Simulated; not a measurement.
Species: the thallium ion Tl27+. Configuration: [Ar] 3d10 4s2 4p4 4d10 4f10 (not the ground configuration).

All-electron calculation, scalar-relativistic Kohn-Sham, PBE, spin-unpolarised, spherical densities, finite nucleus; Fermi nuclear charge, rms radius 5.4759 fm. Program: a radial shooting solver on a logarithmic mesh with Libxc functionals.

Energy parts (eV):
| part | energy |
|---|---|
| total | -540579.75 |
| kinetic | 609523.26 |
| electron-nucleus | -1301086.12 |
| Hartree | 160338.72 |
| exchange-correlation | -9355.61 |

Orbitals (lengths in bohr, moments of r in powers of bohr):
| orbital | occ. | eigenvalue (eV) | <r> |
|---|---|---|---|
| 1s | 2 | -86466.50 | 0.01632 |
| 2s | 2 | -16107.40 | 0.06874 |
| 2p | 6 | -13981.91 | 0.06232 |
| 3s | 2 | -4486.814 | 0.1772 |
| 3p | 6 | -3873.956 | 0.1787 |
| 3d | 10 | -3240.231 | 0.1618 |
| 4s | 2 | -1612.213 | 0.3814 |
| 4p | 4 | -1403.983 | 0.4019 |
| 4d | 10 | -1162.433 | 0.4128 |
| 4f | 10 | -899.6347 | 0.4039 |

The highest occupied level is 4f at -899.63 eV. Summed over all electrons, <r^2> = 5.535 bohr^2, which gives a Langevin (diamagnetic) susceptibility term of -4.38 x 10^-6 cm^3/mol. The density falls to 0.001 e/bohr^3 at r = 1.27 bohr. The electron density at the nucleus is 2.718e+06 e/bohr^3 (large components only).

The run behind this needed 0.12 s on one thread (processor not recorded).
